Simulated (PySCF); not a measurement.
The multiplicity was assumed; other spin states weren't computed. def2 core potentials replace the inner electrons of Ru.

B3LYP has the VWN-RPA correlation part, as in Gaussian. Delta-SCF ions had no search for a lower state. Excitations are Tamm–Dancoff values on a coarser integration grid. The basis has no diffuse functions, so Rydberg states are missing or too high.

Cartesian coordinates (Å):
```xyz
23

Ru     0.0013     0.0004     0.1989
N      2.1557     0.0048     0.2001
H      2.5421    -0.5106     1.0097
H      2.6149    -0.4157    -0.6253
H      2.5808     0.9441     0.2812
N     -2.1530    -0.0049     0.2245
H     -2.6180     0.6359    -0.4413
H     -2.5914    -0.9241     0.0441
H     -2.5212     0.2716     1.1511
N     -0.0035     2.1546     0.2192
H      0.5978     2.6195    -0.4823
H     -0.9324     2.5895     0.0873
H      0.3199     2.5271     1.1287
N      0.0055    -2.1547     0.2034
H     -0.5707    -2.6113    -0.5241
H      0.9387    -2.5888     0.1020
H     -0.3512    -2.5349     1.0971
N     -0.0090     0.0020    -1.9729
H     -0.9507     0.0425    -2.3982
H      0.4952     0.7951    -2.4046
H      0.4237    -0.8335    -2.4023
N      0.0117    -0.0042     2.0864
N      0.0144    -0.0066     3.2198
```
Charge +2, spin multiplicity 1.

### Question
Estimate the vertical ionisation energy (Delta-SCF), HOMO–LUMO gap, S1 excitation (TDA), charge on the central atom (Mulliken) and total energy that B3LYP-D3(BJ)/def2-TZVP // PBE-D3(BJ)/def2-SVP in PySCF 2.14.0 returns for this input.

### Answer

- vertical ionisation energy (Delta-SCF): 15.88 eV
- HOMO–LUMO gap: 5.68 eV
- S1 excitation (TDA): 3.48 eV
- charge on the central atom (Mulliken): 0.67 e
- total energy: -13254.01 eV
